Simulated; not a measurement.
Values are calculated unless marked as measured or tabulated.
Species: the niobium ion Nb7+. Configuration: [Ar] 3d10 4s2 4p3 4d1 (not the ground configuration).

Level of theory: scalar-relativistic Kohn-Sham, BLYP, spin-polarised, spherical densities, point nucleus; open shells are filled with parallel spins first (spin-orbit coupling, left out, can overturn this in heavy ions) (a radial shooting solver on a logarithmic mesh with Libxc functionals).

Energy parts (eV):
| part | energy |
|---|---|
| total | -103561.235 |
| kinetic | 106650.401 |
| electron-nucleus | -245735.311 |
| Hartree | 38676.617 |
| exchange-correlation | -3152.942 |

Orbitals (lengths in bohr, moments of r in powers of bohr):
orbital  occ.  eigenvalue (eV)      <r^4>   <1/r>
1s up       1        -18926.92  7.984e-06   42.40
1s down     1        -18926.34  7.984e-06   42.40
2s up       1        -2744.207   0.001492   9.528
2s down     1        -2743.660   0.001491   9.528
2p up       3        -2463.050   0.001069   9.276
2p down     3        -2462.347   0.001069   9.275
3s up       1        -549.2063    0.07810   3.259
3s down     1        -548.4064    0.07770   3.259
3p up       3        -457.2446    0.08667   3.099
3p down     3        -456.3461    0.08595   3.100
3d up       5        -306.9001    0.09680   2.866
3d down     5        -305.8841    0.09490   2.870
4s up       1        -159.9720      2.510   1.259
4s down     1        -154.5411      2.557   1.263
4p up       3        -133.4593      3.444   1.155
4p down     0        -128.0723      3.600   1.152
4d up       1         -93.2785      6.738  0.9676
4d down     0         -88.5249      7.595  0.9458
5s up       0         -70.5132      38.03  0.6238
5s down     0         -69.3824      40.31  0.6106
5p up       0         -61.2114      53.67  0.5731

The highest occupied level is 4d up at -93.278 eV. The configuration is held as typed, so some empty levels lie below it. The density falls to 0.001 e/bohr^3 at r = 2.62 bohr.

The calculation behind this took 0.2 s of wall time on one thread (processor not recorded).
